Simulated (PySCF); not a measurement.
**Excitation energy of At(2+) by level of theory**

At(2+) [Xe] 4f14 5d10 6s2 6p3 (4S) → At(2+) [Xe] 4f14 5d10 6s1 6p4 (4P), as a difference of total energies. Calculation: PySCF 2.14, in aug-cc-pVTZ-PP with one added diffuse shell each of d, f type with ECP60MDF (6s5p5d3f, 67 functions); scalar relativity through the core potential. Correlated levels: valence: 5s2 5p6 5d10 frozen. The calculations carry no spin-orbit coupling.

```csv
method,excitation energy (cm⁻¹)
UHF,110210
MP2 (valence),108730
SCS-MP2 (valence),108410
CCSD (valence),102700
CCSD(T) (valence),100920
```

Spin-orbit coupling is strong in these open shells (close to jj coupling). The scalar numbers leave it out and a first-order estimate fails, so it can dominate the gap to the real levels.

The coupled-cluster amplitudes are large for the upper state (T1 above 0.03 or a double amplitude above 0.15), so a single reference is strained.
